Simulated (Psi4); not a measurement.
C4H8F2O (SMILES CC(C)(O)C(F)F), singlet, at a GFN2-xTB geometry. Base run: HF/STO-3G in Psi4.

Psi4 was given this input:
```
memory 2 GB

molecule {
0 1
  C    -1.54204960   -0.93473434    0.52410020
  C    -0.11411667   -0.59876787    0.07531697
  C     0.92198488   -1.38954941    0.87139683
  O     0.07645497   -0.91002507   -1.28356055
  C     0.11780909    0.91166575    0.29940671
  F     1.36543109    1.28729565   -0.05726073
  F    -0.72704893    1.63159555   -0.48874382
  H    -2.26456510   -0.32101481   -0.01078203
  H    -1.65907304   -0.76707386    1.59114369
  H    -1.74364323   -1.97977076    0.30508873
  H     0.82295662   -1.19129134    1.93460792
  H     0.77461743   -2.44870136    0.68401125
  H     1.92065482   -1.11654579    0.54182801
  H    -0.46283029   -0.32077630   -1.82564475
  H    -0.04696243    1.22366931    1.34094830
}

set basis sto-3g
set stability_analysis check
set scf_type pk

energy('scf')
print_variables()
```

The bond that is stretched is that between atoms 14 and 4. A test that says stable can miss a lower solution.

The base run was repeated with changes; each row names its change, and settings that it needs were set with it.

| change | ΔE vs base (eV) | <S^2> |
|---|---|---|
| base | 0.00 | 0.000 |
| stability_analysis = follow; reference = uhf | 0.00 | 0.000 |
| bond × 1.25 | 1.00 | 0.000 |
| stability_analysis = follow; reference = uhf; bond × 1.25 | 1.00 | 0.000 |
| bond × 1.5 | 3.10 | 0.000 |
| stability_analysis = follow; reference = uhf; bond × 1.5 | 2.63 | 0.491 |
| bond × 1.8 | 5.66 | 0.000 |
| stability_analysis = follow; reference = uhf; bond × 1.8 | 3.19 | 0.851 |
| bond × 2.2 | 8.36 | 0.000 |
| stability_analysis = follow; reference = uhf; bond × 2.2 | 3.34 | 0.973 |
| bond × 3.0 | 11.16 | 0.000 |
| stability_analysis = follow; reference = uhf; bond × 3.0 | 3.36 | 1.004 |

Psi4 reported an instability in these rows: stability_analysis = follow; reference = uhf; bond × 1.5; stability_analysis = follow; reference = uhf; bond × 1.8; stability_analysis = follow; reference = uhf; bond × 2.2; stability_analysis = follow; reference = uhf; bond × 3.0 (restricted rows aren't judged here).

Where a bond breaks into two radicals, a solution with restricted orbitals usually stops being the lowest and lies too high; an unrestricted one lies lower at the price of spin contamination, which <S^2> shows.
